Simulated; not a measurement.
Xe12+, configuration [Ar] 3d10 4s1 4p6 4d7 (not the ground configuration). All-electron calculation, scalar-relativistic Kohn-Sham, PBEsol, spin-polarised, spherical densities, finite nucleus; open shells are filled with parallel spins first (spin-orbit coupling, left out, can overturn this in heavy ions); Fermi nuclear charge, rms radius 4.7859 fm. Program: a radial shooting solver on a logarithmic mesh with Libxc functionals.

Normalised radial functions P(r) = r R(r), r in bohr:

```
   r/bohr * 4s up (the largest magnitude, 1.43, reaches the edge; | marks zero)
0.0009274                             |*
 0.001188                             | *
 0.001535                             | *
 0.001967                             | *
 0.002541                             |  *
 0.003256                             |  *
 0.004207                             |   *
  0.00539                             |    *
 0.006963                             |     *
 0.008923                             |     *
  0.01153                             |     *
  0.01477                             |     *
  0.01908                             |    *
  0.02445                             |   *
  0.03133                             |*
  0.04047                          *  |
  0.05186                      *      |
    0.067                   *         |
  0.08585                   *         |
   0.1109                       *     |
   0.1421                             |  *
   0.1836                             |           *
   0.2352                             |               *
   0.3039                             |         *
   0.3894                        *    |
    0.503        *                    |
   0.6446  *                          |
    0.826       *                     |
    1.067                 *           |
    1.367                         *   |
    1.766                            *|
    2.263                             *
```

4s up: eigenvalue -420.91 eV, 3 radial nodes at r = 0.0331, 0.132, 0.361 bohr, <r> = 0.693 bohr, 90 % of the charge inside 0.990 bohr.

Timing: the run behind this took 0.38 s of wall time on one thread (processor not recorded).
